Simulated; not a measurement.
## One elementary step

Start structure (CH10OSi2, closed shell), relaxed at PBE0-D4/def2-TZVP:

```
14
angstrom
Si -0.9932 -0.1676 1.6793
O 0.3300 0.2260 0.7834
C 1.4710 -0.6006 0.7324
H -0.6176 -0.3445 3.1100
H -1.9509 0.9503 1.5278
H -1.5986 -1.4404 1.1977
H -0.3523 -0.6996 -1.9780
Si -0.3959 0.7651 -2.2188
H 2.2130 -0.1185 0.0941
H 1.2347 -1.5836 0.3088
H 1.9061 -0.7419 1.7283
H -1.4555 1.3892 -1.3894
H -0.7160 0.9950 -3.6536
H 0.9250 1.3711 -1.9220
```

The step: CH₆OSi ([CH3][O][SiH3]) + SiH₄ → Si₂H₆ ([SiH3][SiH3]) + CH₄O ([CH3][OH]); bonds formed: Si1–Si8, O2–H7; bonds broken: Si1–O2, H7–Si8. Computed with an electronic-structure code (basis: def2-TZVPP and def2-QZVPP); correlated methods freeze the cores. Extrapolation: Hartree–Fock as exp(−7.88 √X), correlation as X^−2.97. Energies below are by CCSD(T) at an estimated basis limit (MP2 extrapolated from triple and quadruple zeta, plus CCSD(T) − MP2 in triple zeta).

Task: What are the electronic barrier and the energy of the step, from the start structure to the end structure? (To be estimated.)

Result: Computed: Barrier 249.4 kJ/mol; step energy 81.2 kJ/mol (uphill); reverse barrier, their difference, 168.2 kJ/mol. Barrier and step energy count from the start structure, the reverse barrier from the end structure.

The saddle point: One imaginary mode of 528i cm⁻¹.
```json
{"pair": "Si1–Si8", "start (Å)": "4.05", "saddle (Å)": "2.79", "end (Å)": "2.34"}
{"pair": "O2–H7", "start (Å)": "2.99", "saddle (Å)": "1.06", "end (Å)": "0.96"}
{"pair": "Si1–O2", "start (Å)": "1.65", "saddle (Å)": "1.83", "end (Å)": "3.04"}
{"pair": "H7–Si8", "start (Å)": "1.48", "saddle (Å)": "2.09", "end (Å)": "3.70"}
```

Zero-point energy (harmonic, PBE0-D4): ZPE is 261.2 kJ/mol at the start and 258.6 kJ/mol at the saddle, so the barrier goes from 249.4 to 246.9 kJ/mol.

T1 diagnostic: at most 0.013.

Labels in which every atom is bracketed show which atoms are joined, not bond orders.

For scale, one of the runs: CCSD(T)/def2-TZVPP, 286 basis functions, launched by `dft run in.yaml --threads 8 --pin off --events-out ev --progress --plain --max-ram 19148MiB`. The run took 110 s on 8 CPU threads of an Arm Neoverse V1 (shared host), with 8.3 GiB of host memory at its peak.
